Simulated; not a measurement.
Species: Es XC. Configuration: [Ne]. Calculated with a radial shooting solver on a logarithmic mesh with Libxc functionals: scalar-relativistic Kohn-Sham, PBE, spin-unpolarised, spherical densities, point nucleus.

Unscreened Slater integrals over Kohn-Sham orbitals (cm^-1). Empty in this configuration: 3s.

F0(2p,2p): 4179500
F2(2p,2p): 1959200
F0(2p,2s): 4028600
G1(2p,2s): 2364300
F0(2p,1s): 5745500
G1(2p,1s): 1062100
F0(2p,3s): 2092300
G1(2p,3s): 230460
F0(2s,2s): 3952000
F0(2s,1s): 5694300
G0(2s,1s): 636670
F0(2s,3s): 2077000
G0(2s,3s): 188440
F0(1s,1s): 1.7471e+07
F0(1s,3s): 2486900
G0(1s,3s): 148980
F0(3s,3s): 1609700

The calculation behind this needed 0.05 s on one thread (processor not recorded).
